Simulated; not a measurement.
Values are calculated unless marked as measured or tabulated.
Task: Neutral thorium: order these configurations by energy. Code: a radial shooting solver on a logarithmic mesh with Libxc functionals. Model: non-relativistic Kohn-Sham, PBE, spin-polarised, spherical densities, point nucleus. Open shells are filled with parallel spins first. [Rn] 5f1 6d1 7s1 7p1; [Rn] 5f1 6d1 7s2; [Rn] 5f1 6d2 7p1; [Rn] 5f1 6d2 7s1; [Rn] 5f1 6d3; [Rn] 5f2 6d1 7s1; [Rn] 5f2 6d2; [Rn] 6d1 7s2 7p1; [Rn] 6d2 7s1 7p1; [Rn] 6d2 7s2; [Rn] 6d3 7s1.

Result: From the lowest, in eV above it: [Rn] 5f2 6d1 7s1 0.000; [Rn] 5f2 6d2 0.732; [Rn] 5f1 6d2 7s1 1.460; [Rn] 5f1 6d3 1.667; [Rn] 5f1 6d1 7s2 2.378; [Rn] 5f1 6d2 7p1 3.323; [Rn] 5f1 6d1 7s1 7p1 3.702; [Rn] 6d3 7s1 5.006; [Rn] 6d2 7s2 6.818; [Rn] 6d2 7s1 7p1 8.139; [Rn] 6d1 7s2 7p1 10.746.

Timing: 11 timed runs behind this took 0.18 to 2.5 s of wall time each (median 0.2 s), on one thread (processor not recorded).
